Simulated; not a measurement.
CH3Cl2FOSi, SMILES `CO[Si](F)(Cl)Cl`. Total charge 0; spin multiplicity 1. The geometry is a stationary point of PBE0-D4/def2-TZVP. It is one conformer, not always the lowest.

```xyz
9

C    -0.587    0.282    1.276
O    -0.588   -0.464    0.071
Si    0.409   -0.279   -1.171
F     0.196    1.124   -1.867
Cl    0.013   -1.727   -2.512
Cl    2.349   -0.341   -0.583
H    -1.326   -0.165    1.940
H    -0.859    1.324    1.088
H     0.394    0.246    1.758
```

Task: What is the dipole moment at PBE/def2-TZVPP? (Estimate.)

Result: The calculation gave: 1.94 D, with components (-0.43, 0.39, 1.85) D in this frame, pointing from negative to positive charge.

Task: And with r2SCAN, B3LYP, ωB97M-V? (Estimate.)

Result: The calculation gave: r2SCAN 2.01 D, B3LYP 2.02 D, ωB97M-V 2.02 D.

Task: Give the Mulliken charges with PBE, ωB97M-V, r2SCAN in def2-TZVPP. (Best estimate.)

Result: Computed: 
```json
{"atom": "C1", "PBE": "-0.14", "ωB97M-V": "-0.18", "r2SCAN": "0.00"}
{"atom": "O2", "PBE": "-0.26", "ωB97M-V": "-0.32", "r2SCAN": "-0.34"}
{"atom": "Si3", "PBE": "0.67", "ωB97M-V": "0.73", "r2SCAN": "0.82"}
{"atom": "F4", "PBE": "-0.24", "ωB97M-V": "-0.27", "r2SCAN": "-0.28"}
{"atom": "Cl5", "PBE": "-0.16", "ωB97M-V": "-0.16", "r2SCAN": "-0.19"}
{"atom": "Cl6", "PBE": "-0.19", "ωB97M-V": "-0.18", "r2SCAN": "-0.22"}
{"atom": "H7", "PBE": "0.12", "ωB97M-V": "0.13", "r2SCAN": "0.07"}
{"atom": "H8", "PBE": "0.11", "ωB97M-V": "0.13", "r2SCAN": "0.08"}
{"atom": "H9", "PBE": "0.10", "ωB97M-V": "0.12", "r2SCAN": "0.07"}
```

B3LYP here is the variant with VWN-RPA as its local correlation; programs differ in this.

Wall-clock times of runs on this molecule (9 atoms): PBE0-D4/def2-TZVPP single point, 2.4 s; B97M-V/def2-TZVPP single point, 4.8 s; wB97M-V/def2-TZVPP single point, 7 s; PBE0-D4/def2-TZVP relaxation, 23 s; PBE0-D4/def2-TZVP vibrational analysis, 1.7 min. They ran on 4 threads (processor not recorded). The program was a development build.
